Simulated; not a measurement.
`CC#C[SiH2]Cl` and `F[SiH2]C#C[SiH2]Cl` differ in one atom or group.

PBE0-D4/def2-TZVP geometries, multiplicity 1.

| property | `CC#C[SiH2]Cl` |
| --- | --- |
| HOMO–LUMO gap (PBE/def2-TZVPP) / eV | 5.37 |
| HOMO–LUMO gap (PBE0/def2-TZVPP) / eV | 7.48 |
| HOMO energy (B3LYP/def2-TZVPP) / eV | -7.74 |
| HOMO energy (PBE0/def2-TZVPP) / eV | -7.98 |
| LUMO energy (PBE/def2-TZVPP) / eV | -1.40 |
| LUMO energy (ωB97M-V/def2-TZVPP) / eV | 1.44 |

(1) What does the change do to each property? (An estimate is asked.)

Answers

(1) The program gave:
| property | `F[SiH2]C#C[SiH2]Cl` | shift |
| --- | --- | --- |
| HOMO–LUMO gap (PBE/def2-TZVPP) / eV | 4.83 | -0.54 |
| HOMO–LUMO gap (PBE0/def2-TZVPP) / eV | 6.93 | -0.55 |
| HOMO energy (B3LYP/def2-TZVPP) / eV | -8.36 | -0.62 |
| HOMO energy (PBE0/def2-TZVPP) / eV | -8.60 | -0.62 |
| LUMO energy (PBE/def2-TZVPP) / eV | -2.55 | -1.15 |
| LUMO energy (ωB97M-V/def2-TZVPP) / eV | 0.29 | -1.15 |

With PBE0 the HOMO falls by 0.62 eV and the LUMO falls by 1.18 eV, so the gap narrows by about 0.56 eV. PBE moves the HOMO by -0.61 eV and ωB97M-V by -0.60 eV.

B3LYP here is the variant with VWN-RPA as its local correlation; programs differ in this.

Positive LUMOs are unbound, so they and the gaps depend on the basis.

Wall times of runs on species here (10 atoms): PBE0-D4/def2-TZVPP single point (2 runs), 2.8 to 5.5 s each; B97M-V/def2-TZVPP single point, 9.5 s; PBE0-D4/def2-TZVP relaxation (2 runs), 27 to 31 s each; PBE0-D4/def2-TZVP vibrational analysis, 4 min. They ran on 4 threads of Arm Neoverse V1 or Intel Xeon Platinum 8259CL. The hosts were shared, so the times are rough. The program was a development build.
